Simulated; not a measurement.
Cost and result up the ladder for Cu(THT)(OtBu) (C8H17CuOS) (28 atoms). Charge 0, multiplicity 1. Geometry: PBE-D4/def2-SVP.

```xyz
28

Cu    0.3482    0.0880    0.0368
S     1.3524    1.8283    0.8332
C     0.1334    2.4440    2.1283
C    -0.5439    3.6906    1.5425
C    -0.5576    3.5503    0.0148
C     0.8606    3.1534   -0.3809
H     0.6990    2.6474    3.0576
H    -0.5749    1.6157    2.3143
H    -1.5641    3.8110    1.9604
H     0.0333    4.5969    1.8229
H    -1.2632    2.7496   -0.2949
H    -0.8681    4.4900   -0.4872
H     0.9544    2.7266   -1.3966
H     1.5765    3.9937   -0.2702
O    -0.6382   -1.2482   -0.6513
C    -0.1638   -2.5670   -0.7436
C     0.1317   -3.1308    0.6627
C    -1.2771   -3.3986   -1.4132
C     1.1166   -2.6244   -1.6036
H     0.4516   -4.1947    0.6457
H     0.9383   -2.5325    1.1400
H    -0.7744   -3.0432    1.2961
H    -2.2032   -3.3365   -0.8070
H    -0.9963   -4.4662   -1.5266
H    -1.5018   -2.9813   -2.4154
H     1.9189   -2.0290   -1.1153
H     0.9180   -2.1740   -2.5974
H     1.4934   -3.6591   -1.7519
```

The program on 2 threads of AMD EPYC 7R13 on a shared host and a share (18 GiB) of an NVIDIA H100 80GB HBM3. Times are rough, and most runs start from the orbitals of an earlier one. ωB97X-V/def2-TZVP serves as the yardstick here, not as an exact answer. Differences are given only for rows in sets of like size (and for xTB, whose basis is part of the method), since another set adds its own error. Binding counts from free atoms at the same level (Cu doublet, S triplet, C triplet, H doublet, O triplet; other spins of the atoms weren't run), without zero-point energy or a counterpoise term.

Correlated methods freeze 23 core orbitals. The rows differ in basis, and correlated rows in double-zeta sets carry the largest basis error. Single mean-field runs in def2-TZVP are fitted with def2-universal-jkfit.

Correlated methods converge slowly with the basis, most of all in double-zeta sets.

```tsv
level	functions	wall time	binding energy per atom (eV)	difference from ωB97X-V/def2-TZVP (eV)
PBE0-D4/def2-SVP	260	2.3 s	4.14	–
PBE-D4/def2-TZVP	463	2.3 s	4.15	0.09
PBE-D4/def2-SVP	260	2.3 s	4.21	–
BHLYP-D4/def2-TZVP	463	2.9 s	3.93	-0.13
PBE0-D4/def2-TZVP (with forces)	463	3.1 s	4.08	0.02
BLYP-D4/def2-TZVP	463	3.3 s	4.04	-0.02
MP2/def2-TZVP	463	3.6 s	3.98	-0.09
r2SCAN-D4/def2-TZVP (with forces)	463	4.2 s	4.08	0.02
ωB97X-V/def2-TZVP	463	5.5 s	4.07	0.00
CCSD(T)/def2-SVP	260	6.5 s	3.90	–
```
